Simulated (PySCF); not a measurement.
BrHg, doublet, geometry from GFN2-xTB (such geometries of metal compounds can be far from the true shape) (the spin is typed, not shown lowest) (core potentials on Hg).

Here is a job for PySCF.
```python
from pyscf import gto, scf, dft

mol = gto.Mole()
mol.atom = '''
    Hg   -0.00000000   -0.00000000   -0.92386974
    Br    0.00000000    0.00000000    2.11170226
'''
mol.basis = 'def2-svpd'
mol.ecp = {'Hg': 'def2-svpd'}
mol.spin = 1
mol.verbose = 4
mol.build()

mf = dft.UKS(mol)
mf.xc = 'b3lyp5'
mf.grids.atom_grid = (99, 590)
mf.grids.prune = None
mf.kernel()
```

Task: Estimate the Mulliken (on the basis functions themselves) charges in atom order that B3LYP5/def2-SVPD (PySCF) returns for this input.

Result: Hg1 0.27, Br2 -0.27

Task: Predict the total energy from B3LYP5/def2-SVPD.

Result: -2727.212133 Ha

Task: Predict the HOMO energy from B3LYP5/def2-SVPD.

Result: -7.52 eV

Task: Give the number of basis functions at the level B3LYP5/def2-SVPD.

Result: 76

These values belong to the state on which the SCF converged, which isn't shown to be the lowest.
